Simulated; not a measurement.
Consider the formal exchange of groups at a C–Se bond: `C[Se]BCl` + `F[SiH]1[CH2][AlH]1` → `[CH3][Al]1[CH2][SiH]1F` + `ClB[SeH]`.

Program: an electronic-structure code. Geometries: PBE0-D4/def2-TZVP. ΔE: electronic, gas phase. CCSD(T)/CBS adds triple-zeta CCSD(T) − MP2 to the extrapolated MP2 energy (def2 sets, frozen cores). DFT in def2-TZVPP. B3LYP here is the variant with VWN-RPA as its local correlation; programs differ in this. For Se outer-core shells are correlated without core-valence functions, which leaves a few kJ/mol of doubt a bond. Scalar relativity is left out up to krypton. Each species was taken in one conformer, which may not be the lowest.

`C[Se]BCl`:

Z-matrix (Å, degrees):
```
C
Se 1 1.951
H 1 1.088 2 108.7
H 1 1.088 2 109.0 3 120.2
H 1 1.088 2 108.7 3 -119.7
B 2 1.903 1 99.9 3 -120.1
Cl 6 1.746 2 119.7 1 -180.0
H 6 1.191 2 120.9 1 -0.0
```

`F[SiH]1[CH2][AlH]1`:

```xyz
8

F     0.783   -1.026   -2.137
Si    0.747   -0.676   -0.570
C    -0.853   -0.131    0.226
Al    0.466    1.265    0.671
H     1.327   -1.843    0.145
H    -1.403    0.539   -0.468
H    -1.571   -0.787    0.713
H     0.504    2.659    1.420
```

`[CH3][Al]1[CH2][SiH]1F`:

Cartesian coordinates in Å:
```
C -1.607 1.531 -0.773
Al -0.124 0.471 -0.096
C 0.391 -1.429 0.053
Si 1.757 -0.466 0.893
F 2.207 -0.851 2.389
H -1.602 1.534 -1.867
H -2.558 1.092 -0.455
H -1.574 2.566 -0.427
H 0.536 -2.314 -0.565
H -0.417 -1.641 0.783
H 2.992 -0.493 0.063
```

`ClB[SeH]`:

Z-matrix (Å, degrees):
```
B
Cl 1 1.743
Se 1 1.916 2 118.9
H 1 1.188 2 119.6 3 180.0
H 3 1.469 1 94.6 2 180.0
```

```tsv
level	ΔE (kJ/mol)
PBE0-D4	-49.9
B3LYP-D4	-48.4
ωB97X-V	-48.4
PBE	-50.4
r2SCAN	-52.9
SCS-MP2/def2-TZVPP	-45.4
CCSD/def2-TZVPP	-48.5
CCSD/CBS(def2)	-49.5
```

(1) What does CCSD(T)/CBS give? (Best estimate.)

Largest T1 diagnostic among the species: 0.013.

Answers

(1) The program gave: -48.9 kJ/mol. The listed levels differ from it by -1.0, 0.5, 0.5, -1.5, -4.0, 3.5, 0.4, -0.6 kJ/mol.

CCSD(T)/CBS has its own doubt, a few kJ/mol and more with outer-core shells, so smaller differences from it don't rank the levels.

Wall-clock times of runs on species here (5 to 11 atoms): PBE0-D4/def2-TZVPP single point (4 runs), 2.4 to 3.6 s each; B3LYP-D4/def2-TZVPP single point (4 runs), 3.5 to 5.5 s each; wB97X-V/def2-TZVPP single point (4 runs), 6 to 11 s each; PBE0-D4/def2-TZVP relaxation (4 runs), 22 to 76 s each; CCSD(T)/def2-TZVPP single point (4 runs), 41 s to 2.6 min each; PBE0-D4/def2-TZVP vibrational analysis (3 runs), 90 to 95 s each. They ran on 2 to 4 threads of Arm Neoverse V1 or Arm Neoverse V2 (where recorded). Some hosts were shared, and the program was a development build.
